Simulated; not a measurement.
The first iterations of a band of CH6B2S (10 atoms, charge 0, multiplicity 1).

All numbers below come from RKS r2SCAN/6-31G.

```json
{"movable images": "5", "climbing image": "yes", "spring": "5.0 eV/Å²", "optimiser": "quadratic models (default)", "start path": "through a guess of the saddle point", "force threshold": "0.05 eV/Å", "iteration limit": "60", "end points": "relaxed"}
```

First end point:

```xyz
10
Properties=species:S:1:pos:R:3
B -0.792 1.257 -0.121
C -0.364 -0.016 0.682
B 1.028 -0.412 0.077
S 1.271 -1.737 -1.160
H -1.620 1.184 -0.986
H -0.264 2.312 0.088
H -0.171 0.268 1.730
H -1.099 -0.828 0.624
H 2.037 0.164 0.349
H -0.026 -2.191 -1.283
```

Last end point:

```xyz
10
Properties=species:S:1:pos:R:3
B -0.834 1.388 -0.035
C -0.500 0.070 0.738
B 0.715 -0.567 -0.017
S 0.446 -2.065 -1.039
H -1.805 1.463 -0.732
H -0.093 2.329 0.029
H -0.108 0.345 1.733
H -1.353 -0.611 0.828
H 1.812 -0.098 0.014
H 1.721 -2.255 -1.520
```

| iteration | highest image above the first end (eV) | largest band force component (eV/Å) |
| --- | --- | --- |
| 1 | 4.197 | 17.759 |
| 2 | 1.026 | 5.809 |

**Question.** Does the band converge within its limit, and where does its top end?

**Answer.** It converged. It ended after 8 iterations with the highest image 0.779 eV above the first end. A vibrational analysis at the climbing image gives 2 clearly imaginary modes (576i, 84i cm⁻¹): a point of higher order, so a lower path passes nearby. Limits of this set-up: no polarisation functions.

Time of the run: 2.9 min on 1 CPU thread of a shared host.
